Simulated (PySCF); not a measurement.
Computed IR spectrum (relative IR intensity) of a molecule C₄H₁₀N, multiplicity 2. Coordinates come from a TPSSh-D3(BJ)/def2-SVP optimisation. The values are those of a single conformer. These are TPSSh-D3(BJ)/def2-SVP (PySCF) values and carry that method's errors. No scaling factor is applied to the harmonic values.

Lines under 2 % of the strongest are left out, and lines within 2 cm⁻¹ are merged.

ν (cm⁻¹): 71 (w), 237 (vw), 422 (w), 1008 (w), 1060 (w), 1141 (w), 1150 (w), 1270 (vw), 1350 (s), 1380 (w), 1403 (w), 1417 (w), 1425 (m), 1481 (w), 1494 (w), 2931 (vs), 2960 (vs), 3038 (s), 3126 (s), 3131 (s) (against the strongest line: vs over 80 %, s over 45 %, m over 15 %, w over 4 %, vw less)

**Question.** Identify the compound among the candidates.
(A) CC(C)(C)[NH]
(B) [CH2]CN(C)C
(C) C[CH]NCC
(D) CC[N]CC

**Answer.** D, CC[N]CC
